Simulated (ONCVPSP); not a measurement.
## Reading a pseudo-wave (thorium)

Columns: radius, all-electron u(r) and pseudo u(r) of the 6d shell (level -3.08 eV) of thorium in the configuration [Xe] 4f14 5d10 6s2 6p6 6d2 7s2; PBE, scalar-relativistic, ONCV scheme, ONCVPSP 4.0.1.

| r (bohr) | all-electron | pseudo |
| --- | --- | --- |
| 0.160 | 0.0007 | 0.0009 |
| 0.320 | 0.1608 | 0.0073 |
| 0.480 | -0.0841 | 0.0237 |
| 0.640 | -0.2641 | 0.0531 |
| 0.800 | -0.2706 | 0.0965 |
| 0.960 | -0.1613 | 0.1532 |
| 1.120 | -0.0053 | 0.2202 |
| 1.280 | 0.1536 | 0.2934 |
| 1.440 | 0.2937 | 0.3674 |
| 1.600 | 0.4070 | 0.4372 |
| 1.760 | 0.4923 | 0.4986 |
| 1.920 | 0.5520 | 0.5484 |
| 2.080 | 0.5901 | 0.5849 |
| 2.240 | 0.6108 | 0.6074 |
| 2.400 | 0.6179 | 0.6167 |
| 2.560 | 0.6149 | 0.6148 |
| 2.720 | 0.6044 | 0.6045 |
| 2.880 | 0.5885 | 0.5886 |
| 3.040 | 0.5690 | 0.5690 |
| 3.200 | 0.5470 | 0.5470 |
| 3.360 | 0.5235 | 0.5235 |
| 3.520 | 0.4990 | 0.4990 |
| 3.680 | 0.4742 | 0.4742 |
| 3.840 | 0.4493 | 0.4493 |
| 4.000 | 0.4247 | 0.4247 |
| 4.160 | 0.4005 | 0.4005 |

Q: How many radial nodes do the two functions have?

A: The all-electron 6d function has n − l − 1 = 3 (the table is too coarse to show those close to the nucleus); the pseudo-wave has 0, since the states of the same l below it are removed with the core.

Q: At about which radius was the pseudo-wave matched?

A: 3.20 bohr. The columns agree to 0.0005 from 2.56 bohr on; several derivatives are matched, so the curves merge somewhat inside the radius.

Q: Where does each function peak?

A: Outermost all-electron maximum near 2.40 bohr, pseudo maximum near 2.40 bohr (to the table’s step).

Q: Is the pseudo-wave norm-conserving?

A: Yes: the ONCV scheme keeps the norm inside the radius equal to the all-electron one, which fixes the energy derivative of the logarithmic derivative at the level.

Run time: the ONCVPSP run behind this took 8.2 s of wall time on one thread (processor not recorded). Command: `oncvpsp.x < Th.dat > Th.out`.
